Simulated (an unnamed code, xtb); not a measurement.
One start, two levels: TiF4 (intended: SMILES [F][Ti]([F])([F])[F]), bond Ti1-F2 stretched by 1.4 A.

```xyz
5

Ti     0.1799    -0.0520     0.2059
F     -1.8573     0.5085    -2.0518
F      1.4699     1.0365     0.0709
F      0.7657    -1.6318     0.0587
F     -0.5584     0.1387     1.7162
```
Charge 0, spin multiplicity 1.

With GFN2-xTB as run in xtb the first stationary point (minimum) lies 402.7 kJ/mol below the start; the intended bonds are there; point group Td.

What does PBE0/def2-TZVP, restricted as run in the unnamed code give from the same start?

The same connectivity: the first stationary point (minimum) lies 465.9 kJ/mol below the start; the intended bonds are there; point group Td.
Bonds (Å): Ti1–F2 1.740, Ti1–F3 1.740, Ti1–F4 1.740, Ti1–F5 1.740; angles (°): F2–Ti1–F3 109.5, F2–Ti1–F4 109.5, F2–Ti1–F5 109.4, F3–Ti1–F4 109.5, F3–Ti1–F5 109.5, F4–Ti1–F5 109.5.  Bonds are judged by distance (1.2 times the sum of covalent radii, 1.32 for bridging hydrogen, 1.5 where pieces are held stiffly; atoms across a flat four-ring of two O, N, S or halogen bridges, and doubly bridged s-block atoms, are not joined).
